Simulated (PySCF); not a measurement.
Er(Cp)(NCS)2 at several levels of theory

Computed with PySCF 2.14.0 (density fitting, no spin-orbit coupling) at the geometry relaxed with PBE0:

```xyz
17
Er(Cp)(NCS)2 (singlet in the valence; each metal's 4f electrons, 11 of them, lie in its core potential, out of spins and levels)
Er    0.0000   -0.0139    0.2344
C     0.0000    1.2025    2.5412
C    -1.1496    0.3699    2.5599
C    -0.7112   -0.9748    2.5605
C     0.7112   -0.9748    2.5605
C     1.1496    0.3699    2.5599
H     0.0000    2.2939    2.5691
H    -2.1871    0.7052    2.5715
H    -1.3545   -1.8558    2.5927
H     1.3545   -1.8558    2.5927
H     2.1871    0.7052    2.5715
N     1.8502   -0.0031   -0.9192
C     2.8938    0.0040   -1.5158
S     4.2677    0.0134   -2.2999
N    -1.8502   -0.0031   -0.9192
C    -2.8938    0.0040   -1.5158
S    -4.2677    0.0134   -2.2999
```

| level | basis | state | HOMO (eV) | gap (eV) | charge on Er1 (e) | population of f-type functions on Er1 (polarisation alone where 4f lies in the core) | dipole about the centre of mass (D) | largest force component (eV/Å) |
| --- | --- | --- | --- | --- | --- | --- | --- | --- |
| PBE0 | Er lcecp-1-SVP with ECP57, C def2-SVP, H def2-SVP, N def2-SVP, S def2-SVP | singlet | -6.87 | 4.58 | 1.17 | 0.05 | 4.47 | 0.01 |
| r2SCAN | the same | singlet | -6.08 | 3.32 | 1.15 | 0.05 | 4.22 | 0.46 |
| M06-L | the same | singlet | -6.08 | 3.66 | 1.32 | 0.04 | 4.25 | 0.44 |

In the lcecp rows the 4f levels are missing from HOMO and gap, and the state counts the valence alone.

Charges are Mulliken's, which hang on the basis. The relaxation used the grid (50, 194), these runs (75, 302) or, all-electron (x2c bases, spin-free X2C Hamiltonian), (99, 590).

Question: What does PBE0 with Er lcecp-1-TZVP with ECP57, C def2-TZVP, H def2-TZVP, N def2-TZVP, S def2-TZVP give here?

Answer: state singlet, HOMO (eV) -6.93, gap (eV) 4.61, charge on Er1 (e) 1.49, population of f-type functions on Er1 (polarisation alone where 4f lies in the core) 0.05, dipole about the centre of mass (D) 4.72, largest force component (eV/Å) 0.78. Time: 81 s on 4 threads of Arm Neoverse V2 (shared host), from free ions and atoms.

In the first row's basis the gap widens with exact exchange: 3.3 to 3.7 eV for r2SCAN, M06-L (none); 4.6 eV for PBE0 (a fixed share).

No frequency check is given that shows the relaxed geometry to be a minimum. An lcecp potential fixes the number of 4f electrons, so in runs with it no electron can move into or out of that shell.
